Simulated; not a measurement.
All-electron atom: the protactinium ion Pa67+ in [Ar] 3d6 (the NIST ground configuration).

All-electron calculation, Dirac Kohn-Sham, BLYP, spin-unpolarised, spherical densities, finite nucleus; open shells fill j = l - 1/2 first; Fermi nuclear charge, rms radius 5.6995 fm. Program: a radial shooting solver on a logarithmic mesh with Libxc functionals.

Energy parts (hartree):
part                       energy
total                 -22698.3240
kinetic                28410.9082
electron-nucleus      -53726.2452
Hartree                 2903.1463
exchange-correlation    -286.1333

Orbitals (lengths in bohr, moments of r in powers of bohr; r(max) is where P^2 peaks; r(90%) holds 90 % of the orbital's charge):
orbital  occ.  eigenvalue (hartree)  r(90%)    r(max)      <r>  <1/r>
1s1/2       2             -4319.170  0.0257  0.008289  0.01388  120.1
2s1/2       2             -945.2284  0.0904   0.04928  0.05725  30.45
2p1/2       2             -919.5247  0.0784   0.03523  0.04639  30.40
2p3/2       4             -785.0384  0.0915   0.04398  0.05634  22.61
3s1/2       2             -353.4853   0.212    0.1364   0.1444  11.55
3p1/2       2             -342.6741   0.203    0.1259   0.1351  11.46
3p3/2       4             -308.9516   0.225    0.1422   0.1511  9.379
3d3/2       4             -293.0883   0.199    0.1085   0.1293  9.245
3d5/2       2             -285.9310   0.205    0.1128   0.1341  8.820

The highest occupied level is 3d5/2 at -7780.6 eV. For comparison, the ionisation energy in NIST's Atomic Spectra Database is 7870 eV (theoretical). In exact Kohn-Sham theory the highest level is minus the ionisation energy, but local and semilocal functionals leave it too shallow, through self-interaction and a potential that decays too fast; potentials with the right tail come closer. The electron density at the nucleus is 5.678e+06 e/bohr^3.

Beside tabulated values, note that spin-unpolarised runs miss the spin-polarisation part of the exchange energy of open shells.

The calculation behind this took 0.07 s of wall time on one thread (processor not recorded).
